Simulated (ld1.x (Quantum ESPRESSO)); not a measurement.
## Ranking TM potentials for astatine (At)

All share these settings but for the change named:

* Element: astatine (At)
* Generator: ld1.x (Quantum ESPRESSO) 7.5
* Type: norm-conserving Troullier–Martins (Kleinman–Bylander form)
* Functional: revPBE
* Relativity: non-relativistic
* Frozen core: [Xe] 4f14
* Valence charge: 17
* Reference configuration: 5d10 6s1 6p6
* Partial waves: 6p (bound): rc 2.05 bohr; 5d (bound): rc 1.75 bohr; 6s (bound): rc 1.75 bohr
* Local potential: the s channel
* Core correction: none

Test errors are all-electron minus pseudo excitation energies from the reference, over 5d10 6s2 6p5; 5d10 6s2 6p4; 5d10 6s2 6p3; 5d10 6s2 6p4.5; 5d10 6s1 6p5; 5d9 6s2 6p6; 5d10 6s2 6p1. None of these files shows a bound ghost.

The base gives 262.2 meV.

Of 11 variants that were run, those that failed, showed a ghost or another fault, or gave nearly equal values are left out.

A variant can come out equal or close to the base, since the largest error may sit in a test that the change hardly touches while other tests move.

(1) Rank these variants by their largest absolute test error, smallest first.
A. wave 6p (bound): rc 2.05 bohr becomes 6p (bound): rc 2.02 bohr
B. core correction a·sin(br)/r model core inside 1.22 bohr
C. type RRKJ; rho0 0.01

## Answers

(1) C (231.6 meV), A (262.2 meV), B (314.3 meV).

Timing: 4 timed runs behind this took 2.3 to 2.5 s of wall time each, on one thread (processor not recorded).
